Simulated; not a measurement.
Two isomers of CH7ClOSi2: A = `O[SiH2][SiH2]CCl`, B = `O[SiH2]C[SiH2]Cl`.

Calculated with an electronic-structure code (gas phase, PBE0-D4/def2-TZVP geometries, no zero-point term in ΔE). CCSD(T)/CBS is the MP2 limit (def2-TZVPP, def2-QZVPP) plus CCSD(T) − MP2 in def2-TZVPP, frozen cores. DFT in def2-TZVPP. B3LYP here is the variant with VWN-RPA as its local correlation; programs differ in this. One conformer a species, not always the lowest.

A:

Z-matrix (Å, degrees):
```
Si
Si 1 2.353
O 1 1.655 2 111.9
H 1 1.485 2 109.1 3 116.4
H 1 1.489 2 110.0 3 -123.9
C 2 1.891 1 109.5 3 -161.6
H 2 1.492 1 111.0 3 -42.4
H 2 1.489 1 111.7 3 78.2
H 3 0.958 1 117.6 2 -69.7
Cl 6 1.789 2 109.0 1 -53.2
H 6 1.090 2 112.7 1 -172.4
H 6 1.090 2 111.7 1 65.1
```

B:

Z-matrix (Å, degrees):
```
Si
C 1 1.869
O 1 1.650 2 111.7
H 1 1.482 2 109.5 3 116.2
H 1 1.490 2 109.5 3 -123.0
Si 2 1.858 1 113.5 3 -41.7
H 2 1.095 1 110.4 3 80.7
H 2 1.096 1 108.1 3 -162.5
H 3 0.958 1 118.5 2 -75.0
Cl 6 2.065 2 110.1 1 -169.9
H 6 1.481 2 111.2 1 71.9
H 6 1.482 2 111.3 1 -51.4
```

Q: Which is lower in electronic energy at CCSD(T)/CBS, and by how much? (An estimate is asked.)

A: the program gave: B, by 196.9 kJ/mol.

Q: Give E(B) − E(A) in kJ/mol with B3LYP-D4, PBE0-D4, ωB97M-V, MP2/def2-TZVPP, CCSD/def2-TZVPP, B2PLYP, HF/def2-TZVPP. (Estimate.)

A: The calculation gave: B3LYP-D4 -189.0, PBE0-D4 -186.5, ωB97M-V -201.6, MP2/def2-TZVPP -208.3, CCSD/def2-TZVPP -197.6, B2PLYP -196.1, HF/def2-TZVPP -206.5. None reverses the order clearly.

Largest T1 diagnostic: 0.011.

From PBE to PBE0 (25 % exact exchange), in def2-TZVPP and without D4, E(B) − E(A) moves by −10.6 kJ/mol.

Wall times of runs on species here (12 atoms): PBE0-D4/def2-TZVPP single point (2 runs), 4.6 to 5.5 s each; B97M-V/def2-TZVPP single point, 7 s; wB97M-V/def2-TZVPP single point (2 runs), 15 to 17 s each; MP2/def2-QZVPP single point (2 runs), 30 to 32 s each; PBE0-D4/def2-TZVP vibrational analysis, 2.4 min; CCSD(T)/def2-TZVPP single point (2 runs), 4.1 to 4.5 min each. They ran on 4 threads of Arm Neoverse V1 or Arm Neoverse V2 (where recorded). Some hosts were shared with other jobs. The program was a development build.
